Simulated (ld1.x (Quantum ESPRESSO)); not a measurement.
# oxygen (O): PAW pseudisation with PBE, non-relativistic reference atom.

The input file (ld1.x (Quantum ESPRESSO) 7.5):

```
&input
   title='O', zed=8., rel=0, dft='PBE', iswitch=3,
   config='[He] 2s1.75 2p4.25 3d-2',
   nld=3, rlderiv=2.35, eminld=-4.0, emaxld=5.0, deld=0.02
 /
 &inputp
   pseudotype=3, lpaw=.true., tm=.true., lloc=-1, rcloc=1.50,
   nlcc=.true., rcore=0.65,
   which_augfun='GAUSS', rmatch_augfun=0.60,
   file_pseudopw='O.UPF', file_wfcaegen='ae.wfc', file_wfcncgen='nc.wfc', file_beta='beta', file_chi='chi', file_wfcusgen='us.wfc'
 /
5
2S  1  0   1.75   0.00  0.55  0.70  0.0
2S  1  0   0.00  -1.25  0.55  0.70  0.0
2P  2  1   4.25   0.00  1.60  2.15  0.0
2P  2  1   0.00   0.05  1.60  2.15  0.0
3D  3  2  -2.00   0.45  1.90  2.15  0.0
 &test
   configts(1)='2s1.75 2p4.25'
 /
```

Command:

```bash
ld1.x < O.in > O.out
```

The program printed (shortened: banner, matrices, multipoles, cross overlaps and the repeated all-electron block are left out):

```
Program LD1 v.7.5

     !!!!!!!!!!!!!!!!!!! WARNING !!!!!!!!!!!!!!!!!!!!!!!
     Message from routine ld1_readin:
     US requires at least two energies per channel 3D
     !!!!!!!!!!!!!!!!!!!!!!!!!!!!!!!!!!!!!!!!!!!!!!!!!!!
     --------------------------- All-electron run ----------------------------

     O

     atomic number is  8.00
     dft =PBE   lsd =0 sic =0 latt =0  beta=0.20 tr2=1.0E-14
     Exchange-correlation= PBE
                           (   1   4   3   4   0   0   0)
     mesh =1095 r(mesh) =  99.04343 a.u. xmin = -7.00 dx = 0.01250
     1 Ry =  13.60569312 eV

     n l     nl                  e(Ry)          e(Ha)          e(eV)
     1 0     1S 1( 2.00)       -37.8106       -18.9053      -514.4398
     2 0     2S 1( 1.75)        -1.7663        -0.8831       -24.0314
     2 1     2P 1( 4.25)        -0.6721        -0.3361        -9.1448

     final scf error:  8.9E-15 reached in  33 iterations

     Etot =    -149.617577 Ry,     -74.808788 Ha,   -2035.650833 eV

     Ekin =     149.196087 Ry,      74.598043 Ha,    2029.916169 eV
     Encl =    -355.050291 Ry,    -177.525146 Ha,   -4830.705307 eV
     Eh   =      72.736226 Ry,      36.368113 Ha,     989.626772 eV
     Exc  =     -16.499598 Ry,      -8.249799 Ha,    -224.488466 eV

     normalization and overlap integrals

     s(1S/1S) =  1.000000  <r> =   0.1997  <r2> =    0.0539  r(max) =   0.1298
     s(2S/2S) =  1.000000  <r> =   1.1402  <r2> =    1.5822  r(max) =   0.8677
     s(2P/2P) =  1.000000  <r> =   1.2636  <r2> =    2.1283  r(max) =   0.8151

     ------------------------ End of All-electron run ------------------------

     --------------------- Generating PAW atomic setup --------------------

      Generating local potential from pseudized AE potential:
      Matching radius rcloc =   1.5000

      Local pseudo, rcloc= 1.485 Estimated cut-off energy=    11.21 Ry

      Computing core charge for nlcc:

       r > 0.65 : true rho core
       r < 0.65 : rho core = a sin(br)/r    a=   0.44  b=   4.29

      Integrated core pseudo-charge :   0.08
      Wfc-us  2S rcutus= 0.702  Estimated cut-off energy=    85.67 Ry
      Wfc-us  2S rcutus= 0.702  Estimated cut-off energy=    86.36 Ry
      Wfc-us  2P rcutus= 2.161  Estimated cut-off energy=    17.40 Ry
      Wfc-us  2P rcutus= 2.161  Estimated cut-off energy=    31.77 Ry
      Wfc-us  3D rcutus= 2.161  Estimated cut-off energy=    22.00 Ry

     Required augmentation: GAUSS   radius:    0.600000
     Message from routine us2paw:
     GAUSS augmentation functions are ususally harder than BESSEL; use BESSEL instead unless you have discontinuity in local potential

     Estimated PAW energy =  -40.857692 Ryd

     ------------------- End of pseudopotential generation -------------------

     Computing logarithmic derivative in   2.34393
     Computing logarithmic derivative in   2.34393
     Computing the partial wave expansion
     R is outside the sphere for l=    0 j= 0.00
     R is outside the sphere for l=    0 j= 0.00
     R is outside the sphere for l=    1 j= 0.00
     R is outside the sphere for l=    1 j= 0.00
     R is outside the sphere for l=    2 j= 0.00

     ---------------------- Testing the pseudopotential ----------------------

     O

     atomic number is  8.00   valence charge is  6.00
     dft = SLA  PW   PBX  PBC   lsd =0 sic =0 latt =0  beta=0.20 tr2=1.0E-14
     mesh =1095 r(mesh) =  99.04343 xmin = -7.00 dx = 0.01250

     n l     nl             e AE (Ry)        e PS (Ry)    De AE-PS (Ry)
     1 0     2S   1( 1.75)       -1.76627       -1.76627        0.00000
     2 1     2P   1( 4.25)       -0.67213       -0.67213        0.00000

     eps = 5.7E-16  iter =  1

     Etot =    -149.617577 Ry,     -74.808788 Ha,   -2035.650833 eV
     Etotps =   -40.857692 Ry,     -20.428846 Ha,    -555.897224 eV

     Ekin =      32.858834 Ry,      16.429417 Ha,     447.067208 eV
     Encl =     -84.505934 Ry,     -42.252967 Ha,   -1149.761801 eV
     Ehrt =      27.289006 Ry,      13.644503 Ha,     371.285835 eV
     Ecxc =     -16.499598 Ry,      -8.249799 Ha,    -224.488466 eV
     (Ecc =      -0.061815 Ry,      -0.030908 Ha,      -0.841040 eV)

     ---------------------- End of pseudopotential test ----------------------
```

Generation and configuration tests took about 1.4 s on one core of a shared server CPU.

Transferability test of the new file with ld1.x, input:

```
&input
   title='O', zed=8., rel=0, dft='PBE', iswitch=2,
   config='[He] 2s1.75 2p4.25 3d-2'
 /
 &test
   file_pseudo='O.UPF', nconf=8,
   configts(1)='2s1.75 2p4.25',
   configts(2)='2s2 2p4',
   configts(3)='2s2 2p3',
   configts(4)='2s2 2p2',
   configts(5)='2s1 2p4',
   configts(6)='2s2 2p1',
   configts(7)='2s0 2p6',
   configts(8)='2s2 2p3.5'
 /
```

```bash
ld1.x < O.test.in > O.test.out
```

Pseudopotential blocks of its output, shortened (energy terms left out; the distinct warnings before each block abridged to one line each):

```
     ---------------------- Testing the pseudopotential ----------------------

     n l     nl             e AE (Ry)        e PS (Ry)    De AE-PS (Ry)
     1 0     2S   1( 1.75)       -1.76627       -1.76627       -0.00000
     2 1     2P   1( 4.25)       -0.67213       -0.67213       -0.00000

     eps = 5.7E-16  iter =  1

     Etot =    -149.617577 Ry,     -74.808788 Ha,   -2035.650833 eV
     Etotps =   -40.857692 Ry,     -20.428846 Ha,    -555.897224 eV

     ---------------------- End of pseudopotential test ----------------------

          ---------------------- Testing the pseudopotential ----------------------

     n l     nl             e AE (Ry)        e PS (Ry)    De AE-PS (Ry)
     1 0     2S   1( 2.00)       -1.75770       -1.75828        0.00058
     2 1     2P   1( 4.00)       -0.66426       -0.66280       -0.00147

     eps = 4.7E-15  iter = 15

     Etot =    -149.891029 Ry,     -74.945514 Ha,   -2039.371338 eV
     Etotps =   -41.131387 Ry,     -20.565693 Ha,    -559.621024 eV
     dEtot_ae =      -0.273452 Ry
     dEtot_ps =      -0.273694 Ry,   Delta E=       0.000242 Ry

     ---------------------- End of pseudopotential test ----------------------

          ---------------------- Testing the pseudopotential ----------------------

     n l     nl             e AE (Ry)        e PS (Ry)    De AE-PS (Ry)
     1 0     2S   1( 2.00)       -2.91142       -2.91093       -0.00049
     2 1     2P   1( 3.00)       -1.79758       -1.78396       -0.01362  !

     eps = 2.2E-15  iter = 15

     Etot =    -148.682784 Ry,     -74.341392 Ha,   -2022.932328 eV
     Etotps =   -39.929407 Ry,     -19.964704 Ha,    -543.267262 eV
     dEtot_ae =       0.934793 Ry
     dEtot_ps =       0.928285 Ry,   Delta E=       0.006508 Ry

     ---------------------- End of pseudopotential test ----------------------

          Warning: n=2, l=1 expected 0 nodes, found 1
     ---------------------- Testing the pseudopotential ----------------------

     n l     nl             e AE (Ry)        e PS (Ry)    De AE-PS (Ry)
     1 0     2S   1( 2.00)       -4.28388       -4.27836       -0.00552  !
     2 1     2P   1( 2.00)       -3.17856       -3.14259       -0.03597  !

     eps = 5.8E-15  iter = 42

     Etot =    -146.213707 Ry,     -73.106854 Ha,   -1989.338831 eV
     Etotps =   -37.485157 Ry,     -18.742579 Ha,    -510.011543 eV
     dEtot_ae =       3.403869 Ry
     dEtot_ps =       3.372535 Ry,   Delta E=       0.031334 Ry

     ---------------------- End of pseudopotential test ----------------------

          ---------------------- Testing the pseudopotential ----------------------

     n l     nl             e AE (Ry)        e PS (Ry)    De AE-PS (Ry)
     1 0     2S   1( 1.00)       -2.92121       -2.92258        0.00137
     2 1     2P   1( 4.00)       -1.80519       -1.80401       -0.00118

     eps = 5.7E-15  iter = 26

     Etot =    -147.567828 Ry,     -73.783914 Ha,   -2007.762587 eV
     Etotps =   -38.807436 Ry,     -19.403718 Ha,    -528.002064 eV
     dEtot_ae =       2.049748 Ry
     dEtot_ps =       2.050256 Ry,   Delta E=      -0.000508 Ry

     ---------------------- End of pseudopotential test ----------------------
```

The test run then stopped with an error in new_paw_hamiltonian: “negative rho”.
